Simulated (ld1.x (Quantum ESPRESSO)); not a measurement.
**PBE TM dataset for Np, fully relativistic all-electron reference.**

* Element: neptunium
* Generator: ld1.x (Quantum ESPRESSO) 7.5
* Type: norm-conserving Troullier–Martins (Kleinman–Bylander form)
* Functional: PBE
* Relativity: fully relativistic
* Frozen core: [Rn]
* Valence charge: 7
* Reference configuration: 5f4 6d1 7s1.75 7p0 (charge +0.25)
* Partial waves: 7s (bound): rc 3.20 bohr; 7p (bound, empty): rc 4.20 bohr; 6d (bound): rc 3.75 bohr; 5f (bound): rc 1.50 bohr
* Local potential: all-electron potential smoothed inside 1.30 bohr (lloc = -1)
* Core correction: none

Open shells are filled in proportion to 2j + 1 (rel_dist='average').

(1) Estimate the cutoffs (Ry, on a coarse ladder) from which the occupation-weighted sum of valence levels, in a spherical-Bessel basis at the reference potential, stays within 10 and 1 mRy of its value at 400 Ry.

(2) Does the potential have ghost states?

(3) Which valence shell sets the plane-wave cutoff?

(4) Tests: 5f4 6d1 7s2 7p0; 5f4 6d1 7s1 7p0; 5f4 6d1 7s0 7p0; 5f4 6d1 7s1 7p1; 5f3 6d2 7s1 7p0; 5f4 6d0 7s2 7p1; 5f4 6d0 7s2 7p0. Which has the largest error in its energy relative to the reference configuration, and how large is it?

## Answers

(1) 100 Ry and 120 Ry.

(2) Ghost states, extra bound levels that the all-electron valence spectrum of the same l lacks: s at -331.2 eV, p3/2 at -193.1 eV, p1/2 at -191.0 eV, s at -71.0 eV, p3/2 at -15.6 eV and 1 more. A true bound ghost makes a file unfit for plane-wave use.

(3) 5f: its level needs 110 Ry to come within 1 mRy, against 12 Ry for 6d.

(4) 5f4 6d1 7s0 7p0, with +170 meV (all-electron minus pseudo) on +17.85 eV.

The run behind this took 2.6 s (wall time) on one thread (processor not recorded).
